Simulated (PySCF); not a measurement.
Geometry:
```tsv
atom	x (Å)	y (Å)	z (Å)
Cu1	-0.002	-0.001	0.000
O2	0.006	0.001	1.830
H3	-0.405	0.846	2.051
O4	-0.012	-0.004	-1.830
H5	0.414	-0.842	-2.051
```

Total charge -1.

Geometry: PBE0-D3(BJ)/def2-SVP; GIAO absolute shieldings from PySCF, gas phase, non-relativistic, averaged over equivalent atoms.

At PBE/pcSseg-1 (pcSseg-2 on Cu) (117 basis functions, 8.2 s wall time on 1 thread of an Arm Neoverse V1, shared host):
| atoms | σ (ppm) |
| --- | --- |
| Cu1 | -357.8 |
| O2/O4 | 424.8 |
| H3/H5 | 36.08 |

What do these become at PBE0/pcSseg-1 (pcSseg-2 on Cu)?

Answers


```json
{"atoms": "Cu1", "σ at PBE0/pcSseg-1 (pcSseg-2 on Cu)": "-145.3", "change": "+212.5"}
{"atoms": "O2/O4", "σ at PBE0/pcSseg-1 (pcSseg-2 on Cu)": "438.9", "change": "+14.1"}
{"atoms": "H3/H5", "σ at PBE0/pcSseg-1 (pcSseg-2 on Cu)": "35.99", "change": "-0.09"}
```

The largest change is at Cu1 (Cu bonded to 2 O). Cost: 117 basis functions, 6.8 s wall time on 1 thread of an Arm Neoverse V1, shared host.
